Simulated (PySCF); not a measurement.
CH₃F₃OSi, SMILES O[Si](F)(F)CF. Heavy atoms are numbered as in [OH:1][Si:2]([F:3])([F:4])[CH2:5][F:6]. Hydrogens are named by the atom that carries them.

The structure is a stationary point at PBE-D3(BJ)/def2-SVP. The structure was generated by enumeration, and PubChem lists no compound with its InChIKey, so it may never have been made. The values are those of a single conformer.

Calculation: HF/def2-TZVP (PySCF).

ESP charges are fitted to the potential on shells at 1.4 to 2.0 van der Waals radii. Atomic charges (e), one atom of each kind:

```
atom      meta-Löwdin    IAO  Löwdin  ESP fit  Mulliken
--------  -----------  -----  ------  -------  --------
O1 (OH)         -0.79  -0.85   -0.14    -0.66     -0.63
Si2              1.78   1.93    0.12     1.15      1.23
F3              -0.55  -0.58   -0.04    -0.35     -0.40
C5 (CH2)        -0.14  -0.25   -0.35    -0.36     -0.11
F6              -0.38  -0.38    0.00    -0.20     -0.32
H on O1          0.38   0.39    0.21     0.40      0.38
H on C5          0.12   0.15    0.13     0.18      0.13
```

Computed Mayer and Wiberg (Löwdin basis) orders of the bonds:
| bond | Mayer | Wiberg |
|---|---|---|
| O1–Si2 | 1.15 | 1.64 |
| Si2–F3 | 0.99 | 1.60 |
| Si2–F4 | 0.99 | 1.60 |
| Si2–C5 | 1.00 | 1.05 |
| C5–F6 | 0.85 | 1.54 |
